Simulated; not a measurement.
Reaction (substitution at a C–Ge bond): `N[CH2][GeH]([F])[SH]` + `C#CS` → `C#CSCN` + `[F][GeH2][SH]`

Program: an electronic-structure code. Geometries: PBE0-D4/def2-TZVP. ΔE: electronic, gas phase. CCSD(T)/CBS is the MP2 limit (def2-TZVPP, def2-QZVPP) plus CCSD(T) − MP2 in def2-TZVPP, frozen cores. This one scheme is used for every species. DFT in def2-TZVPP. For Ge outer-core shells are correlated without core-valence functions, which leaves a few kJ/mol of doubt a bond. Scalar relativity is left out up to krypton. One conformer a species, not always the lowest.

`N[CH2][GeH]([F])[SH]`:

Z-matrix (Å, degrees):
```
C
Ge 1 1.957
N 1 1.451 2 109.7
H 1 1.093 2 105.0 3 -117.5
H 1 1.100 2 109.1 3 127.8
S 2 2.208 1 108.1 3 -18.3
F 2 1.746 1 107.1 3 99.0
H 2 1.538 1 117.2 3 -144.3
H 3 1.012 1 111.4 2 70.4
H 3 1.012 1 111.3 2 -169.3
H 6 1.343 2 93.3 1 -152.4
```

`C#CS`:

Cartesian coordinates in Å:
```
C 0.305 1.150 -0.385
C -0.059 0.136 0.151
S -0.612 -1.199 1.008
H 0.632 2.039 -0.870
H -0.265 -2.126 0.096
```

`C#CSCN`:

```xyz
10

C    -0.133    0.496   -2.399
C    -0.740    0.157   -1.413
S    -1.582   -0.285   -0.038
C    -0.129   -0.696    1.061
N     0.807    0.338    1.304
H     0.387    0.780   -3.282
H    -0.611   -1.015    1.987
H     0.362   -1.554    0.604
H     1.262    0.631    0.448
H     0.377    1.148    1.730
```

`[F][GeH2][SH]`:

```xyz
6

F    -1.635    0.044   -0.905
Ge   -0.412    0.077    0.333
S     1.369   -1.003   -0.372
H    -0.125    1.563    0.569
H    -0.984   -0.688    1.529
H     1.787    0.006   -1.153
```

```csv
level,ΔE (kcal/mol)
ωB97M-V,0.9
r2SCAN,-1.3
SCS-MP2/def2-QZVPP,0.9
HF/CBS(def2),0.2
```

(1) What does CCSD(T)/CBS give? (Best estimate.)

Largest T1 diagnostic among the species: 0.013.

## Answers

(1) The calculation gave: +1.6 kcal/mol. The listed levels differ from it by -0.7, -2.9, -0.7, -1.4 kcal/mol.

From PBE to PBE0 (25 % exact exchange), in def2-TZVPP and without D4, ΔE moves by +1.0 kcal/mol.

CCSD(T)/CBS has its own doubt, a few kJ/mol and more with outer-core shells, so smaller differences from it don't rank the levels.

Wall times of runs on species here (5 to 11 atoms): PBE0-D4/def2-TZVPP single point (4 runs), 1.9 to 6 s each on 2 to 4 threads; wB97M-V/def2-TZVPP single point (4 runs), 6.5 to 19 s each on 2 to 4 threads; PBE0-D4/def2-TZVP relaxation (4 runs), 15 to 35 s each on 2 to 4 threads, plus one NVIDIA H100 GPU for one of the runs; CCSD(T)/def2-QZVPP single point, 2.2 min on 2 threads. The processor was AMD EPYC 7R13 (where recorded). Some hosts and some GPUs were shared, so the times are rough. The program was a development build.
